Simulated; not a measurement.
Results of a calculation; reference values are marked as such.
Species: the nobelium ion No3+. Configuration: [Hg] 5f13.5 6p5.5 (fractional occupations, a model configuration).

Level of theory: scalar-relativistic Kohn-Sham, BLYP, spin-polarised, spherical densities, finite nucleus; open shells are filled with parallel spins first (spin-orbit coupling, left out, can overturn this in heavy ions); Fermi nuclear charge, rms radius 5.9 fm (estimated from 0.836 A^(1/3) + 0.57 fm) (a radial shooting solver on a logarithmic mesh with Libxc functionals).

Energy parts (eV):
total: -994330.08
kinetic: 1228788.96
electron-nucleus: -2569401.30
Hartree: 361847.43
exchange-correlation: -15565.17

Orbitals (lengths in bohr, moments of r in powers of bohr):
orbital  occ.  eigenvalue (eV)      <r>
1s up       1        -149979.9  0.01161
1s down     1        -149979.8  0.01161
2s up       1        -29245.52  0.04870
2s down     1        -29245.51  0.04870
2p up       3        -23289.20  0.04691
2p down     3        -23289.17  0.04691
3s up       1        -7637.948   0.1261
3s down     1        -7637.856   0.1261
3p up       3        -6022.127   0.1329
3p down     3        -6022.029   0.1329
3d up       5        -4838.423   0.1216
3d down     5        -4838.342   0.1216
4s up       1        -2076.314   0.2703
4s down     1        -2076.241   0.2703
4p up       3        -1550.912   0.2959
4p down     3        -1550.847   0.2959
4d up       5        -1099.827   0.3057
4d down     5        -1099.755   0.3057
4f up       7        -649.4972   0.2945
4f down     7        -649.3989   0.2945
5s up       1        -502.4774   0.5455
5s down     1        -502.2033   0.5454
5p up       3        -332.8621   0.6210
5p down     3        -332.5356   0.6209
5d up       5        -176.9457   0.7156
5d down     5        -176.5659   0.7153
5f up       7         -35.6914    1.017
5f down   6.5         -35.2165    1.017
6s up       1         -93.4520    1.196
6s down     1         -92.8929    1.196
6p up       3         -54.3231    1.513
6p down   2.5         -53.7933    1.516
6d up       0         -23.7720    2.299
6d down     0         -23.4662    2.318
7s up       0         -25.5125    2.866
7s down     0         -25.3653    2.878
7p up       0         -17.7814    3.625
7p down     0         -17.7038    3.638

The highest occupied level is 5f down at -35.216 eV. The spin density at the nucleus is -12.818 e/bohr^3 (1s -1.744, 2s 0.185, 3s -2.452, 4s 3.268, 5s -8.670, 6s -3.404). The electron density at the nucleus is 1.637e+07 e/bohr^3 (large components only). The density falls to 0.001 e/bohr^3 at r = 3.27 bohr. Summed over all electrons, <r^2> = 47.00 bohr^2, which gives a Langevin (diamagnetic) susceptibility term of -37.2 x 10^-6 cm^3/mol.

Timing: the calculation behind this took 0.62 s of wall time on one thread (processor not recorded).
